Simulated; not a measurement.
Starting geometry of a relaxation: C4H9Si (intended: SMILES C=C[Si](C)C), reference geometry (rough xTB geometry).

```xyz
14

C      2.3526    -0.6269    -0.1292
C      1.5062     0.4121    -0.1034
Si    -0.3120     0.3192    -0.4433
C     -1.3541     1.6361     0.4542
C     -1.0959    -1.4129    -0.3802
H      2.0077    -1.6390    -0.2460
H      3.4180    -0.5037    -0.0058
H      1.9318     1.4027     0.0109
H     -2.2263     1.9278    -0.1229
H     -1.7005     1.2634     1.4184
H     -0.7663     2.5323     0.6379
H     -0.9709    -1.8540     0.6067
H     -0.6301    -2.0775    -1.1001
H     -2.1603    -1.3798    -0.5973
```
Charge 0, spin multiplicity 2.

Q: Does this structure survive relaxation with B3LYP (VWN5)/def2-TZVP, unrestricted as run, and what comes out?

A: After 13 energy evaluations the energy has fallen by 1.11 kcal/mol and the intended bonds are there. The end point (C1): minimum.

Final geometry:
```xyz
14

C      2.2994    -0.6465    -0.0940
C      1.4649     0.4024    -0.1173
Si    -0.3375     0.3588    -0.5407
C     -1.3174     1.6202     0.4637
C     -1.0739    -1.3734    -0.4279
H      1.9586    -1.6599    -0.2790
H      3.3592    -0.5372     0.1129
H      1.8978     1.3848     0.0694
H     -2.3446     1.6995     0.1026
H     -1.3528     1.3355     1.5206
H     -0.8622     2.6105     0.3978
H     -1.0207    -1.7535     0.5978
H     -0.5477    -2.0765    -1.0760
H     -2.1231    -1.3651    -0.7301
```

At the end point <S²> = 0.76. Bonds are judged by distance (1.2 times the sum of covalent radii, 1.32 for bridging hydrogen, 1.5 where pieces are held stiffly; atoms across a flat four-ring of two O, N, S or halogen bridges, and doubly bridged s-block atoms, are not joined).
